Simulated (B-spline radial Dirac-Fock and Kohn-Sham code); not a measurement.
**Muonic X-ray lines of ²⁹⁵Og**

Nucleus: ²⁹⁵Og, uniformly charged sphere, rms radius 6.1352 fm (empirical formula).

Level of theory: the Dirac equation of a negative muon with reduced mass in the field of a spherical finite nucleus, with the Uehling potential to all orders; nuclear polarisation, deformation, hyperfine structure, self-energy, higher-order vacuum polarisation, relativistic recoil and electron screening are left out; a radial finite-basis atomic code. For strongly deformed nuclei the low levels mix with nuclear rotations, which this model lacks.

```tsv
transition	energy (keV)	point nucleus, no QED (keV)
2p3/2 → 1s1/2	7798	41630
2p1/2 → 1s1/2	7435	38020
3p3/2 → 1s1/2	12570	47270
3d5/2 → 2p3/2	4481	5846
3d3/2 → 2p1/2	4681	9243
4f7/2 → 3d5/2	1954	1968
4f5/2 → 3d3/2	2076	2134
5g9/2 → 4f7/2	903.6	898.3
6h11/2 → 5g9/2	487.0	484.7
```

The 2p fine-structure splitting is 362.3 keV, and 2s lies 2784 keV above 2p1/2.

Values without a named source are computed, but for edge energies of neutral atoms, which are taken from tables.
